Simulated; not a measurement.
Values are calculated unless marked as measured or tabulated.
Correlation energies from several functionals, in hartree. Species: Mc [Rn] 5f14 6d10 7s2 7p3; Li+ [He]; Zn+ [Ar] 3d10 4s1. Code: a radial shooting solver on a logarithmic mesh with Libxc functionals. Model: non-relativistic Kohn-Sham, LDA (Slater exchange, Perdew-Wang correlation), spin-polarised, spherical densities, point nucleus. Every spin shell is full or empty, so the densities are truly spherical. Functionals are evaluated on that one density, not self-consistently.

functional       Mc        Li+      Zn+
PW92        -12.518   -0.13364  -2.6069
VWN5        -12.566   -0.13428  -2.6195
PZ          -12.535   -0.13302  -2.6020
Wigner      -6.1793   -0.10126  -1.5244
PBE         -7.6173  -0.044172  -1.3749
LYP         -6.3915  -0.047561  -1.3973
P86         -8.5151  -0.044726  -1.5594
AM05        -11.885   -0.11639  -2.4018
OP (B88)    -6.3068  -0.060317  -1.3489
SCAN        -7.6722  -0.040184  -1.3918
r2SCAN      -7.6740  -0.040184  -1.3998
B95         -9.5411  -0.049754  -1.6465

Run times: 3 timed runs behind this took 0.11 to 0.53 s of wall time each, on one thread (processor not recorded).
